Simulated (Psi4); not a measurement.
C3H7O (SMILES CC(C)[O]), doublet, geometry from GFN2-xTB.

The Psi4 input:
```
memory 2 GB

molecule mol {
0 2
C    -1.153561   -0.849731    0.007850
C    -0.057857    0.220170   -0.206277
C     1.362176   -0.391880   -0.209078
O    -0.194521    1.310222    0.509493
H    -1.025584   -1.277119    0.999685
H    -1.076431   -1.637088   -0.736138
H    -2.138075   -0.392715   -0.042456
H    -0.211267    0.560326   -1.267458
H     1.558059   -0.806909    0.776901
H     1.443173   -1.178534   -0.953400
H     2.101742    0.378909   -0.408049
}

set {
  basis 6-311++g**
  reference uks
}

energy('b3lyp')
print_variables()
```

**Question.** What is the computed total energy (B3LYP/6-311++G** (Psi4))?

**Answer.** -193.7484 Eh

**Question.** Give the dipole moment at the level B3LYP/6-311++G**.

**Answer.** 2.28 D

**Question.** Estimate the nuclear repulsion energy that B3LYP/6-311++G** returns for this input.

**Answer.** 126.3753 Eh

**Question.** Estimate the <S^2> that B3LYP/6-311++G** returns for this input.

**Answer.** 0.755

**Question.** Give the number of basis functions at the level B3LYP/6-311++G**.

**Answer.** 137

These values belong to the state on which the SCF converged, which isn't shown to be the lowest.

**Question.** Roughly what does it cost on one core?

**Answer.** about 24 core-seconds (a rough figure).
